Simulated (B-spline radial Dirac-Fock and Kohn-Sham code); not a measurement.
**Kohn-Sham estimates against Dirac-Fock for the levels of No³⁹⁺**

System: No³⁹⁺, [Kr] 4d10 4f14 5s2 5p1.

The density-functional columns are spherical, spin-unpolarised Dirac-Kohn-Sham results without Breit or QED terms: −ε is minus the orbital energy of the initial state and ΔSCF the difference of two total energies. The reference in the last column comes from relaxed Dirac-Fock hole states (ΔSCF) with Breit and QED corrections and a finite nucleus. All numbers are from an atomic code on a B-spline grid, in eV; a selection of levels is shown. For the 1s level of heavy atoms much of the gap between ΔSCF and the reference is the Breit and QED part, -1065.2 eV here; for other levels the error of the functional can be larger.

```tsv
level	LDA −ε	LDA ΔSCF	Dirac-Fock
K	150745.2	151689.7	150612.8
L1	30423.7	30625.0	30625.1
L2	29551.0	29813.7	29653.6
L3	23066.4	23259.6	23242.7
M1	8897.3	8970.7	9043.3
M2	8485.9	8565.0	8600.1
M3	6945.5	7012.9	7065.4
M4	6297.8	6376.4	6391.9
M5	6005.5	6080.5	6104.2
N1	3315.8	3355.1	3404.6
N2	3121.7	3161.5	3196.2
N3	2687.8	2723.8	2761.6
N4	2381.7	2418.4	2439.4
N5	2304.0	2339.8	2361.8
N6	1903.2	1941.3	1941.2
N7	1880.6	1918.3	1919.6
O1	1641.0	1663.7	1651.1
O2,3	1454.3	1475.1	1468.9
```

Values without a named source are computed, but for edge energies of neutral atoms, which are taken from tables.
